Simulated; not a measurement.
Reactions of C$_{2}$H$_{9}$AlGe (`[CH3][AlH][CH2][GeH3]`).

Isolated molecules relaxed with PBE0-D4/def2-TZVP; ΔE leaves out vibrations. CCSD(T)/CBS is the MP2 limit (def2-TZVPP, def2-QZVPP) plus CCSD(T) − MP2 in def2-TZVPP, frozen cores. This one scheme is used for every species, atoms too. Functionals use def2-TZVPP. No spin–orbit coupling; open shells (•) take unrestricted orbitals. Spin–orbit coupling would lower the free atoms: a little for Al, C; clearly for Ge. For Ge outer-core shells are correlated without core-valence functions, so the limit isn't a true one: a few kJ/mol of doubt a bond, and 10 to 20 or more in all where bonds break to atoms. Scalar relativity is left out up to krypton. One conformer a species, not always the lowest. Close contacts that the SMILES don't draw, and that count in the energies: S···Al 2.56 Å in `[CH3][AlH][O]CS`.

```json
{"reaction": "`[CH3][AlH][CH2][GeH3]` + `OCBCl` → `ClBC[O][GeH3]` + `[CH3][AlH][CH3]`", "r2SCAN-D4 (kcal/mol)": "-3.8", "CCSD(T)/CBS(def2) (kcal/mol)": "-3.1"}
{"reaction": "`[CH3][AlH][CH2][GeH3]` → `[CH3][AlH][CH3]` + `[GeH2]`", "r2SCAN-D4 (kcal/mol)": "42.5", "CCSD(T)/CBS(def2) (kcal/mol)": "40.6"}
{"reaction": "`[CH3][AlH][CH2][GeH3]` → `[CH3][GeH2][CH2][AlH2]`", "r2SCAN-D4 (kcal/mol)": "3.5", "CCSD(T)/CBS(def2) (kcal/mol)": "3.3"}
{"reaction": "`[CH3][AlH][CH2][GeH3]` → Al• + 2 C• + Ge• + 9 H•", "r2SCAN-D4 (kcal/mol)": "1008.4", "CCSD(T)/CBS(def2) (kcal/mol)": "1008.7"}
{"reaction": "`[CH3][AlH][CH2][GeH3]` + H₂O → `[OH][GeH3]` + `[CH3][AlH][CH3]`", "r2SCAN-D4 (kcal/mol)": "-6.0", "CCSD(T)/CBS(def2) (kcal/mol)": "-3.6"}
{"reaction": "`[CH3][AlH][CH2][GeH3]` + `FBOCS` → `[CH3][AlH][O]CS` + `FB[CH2][GeH3]`", "r2SCAN-D4 (kcal/mol)": "-8.1", "CCSD(T)/CBS(def2) (kcal/mol)": "-6.0"}
{"reaction": "`[CH3][AlH][CH2][GeH3]` → `[AlH2][CH2][GeH3]` + `[CH2]` (triplet)", "r2SCAN-D4 (kcal/mol)": "110.3", "CCSD(T)/CBS(def2) (kcal/mol)": "114.9"}
{"reaction": "`[CH3][AlH][CH2][GeH3]` + H₂ → `[AlH2][CH2][GeH3]` + CH₄", "r2SCAN-D4 (kcal/mol)": "-4.8", "CCSD(T)/CBS(def2) (kcal/mol)": "-5.3"}
```

Largest T1 diagnostic: 0.018, for Al•.

Wall times of runs on species here (2 to 13 atoms): PBE0-D4/def2-TZVPP single point (15 runs), 0.05 to 7.5 s each; r2SCAN-D4/def2-TZVPP single point (15 runs), 0.2 to 11 s each; CCSD(T)/def2-QZVPP single point (6 runs), 0.15 to 29 s each; MP2/def2-QZVPP single point (9 runs), 17 to 45 s each; PBE0-D4/def2-TZVP vibrational analysis (12 runs), 0.15 s to 5.4 min each; CCSD(T)/def2-TZVPP single point (15 runs), 0.1 s to 5.4 min each. They ran on 2 to 4 threads of various AMD EPYC, Arm Neoverse and Intel Xeon processors (where recorded). Some hosts were shared, so the times are rough. The program was a development build.
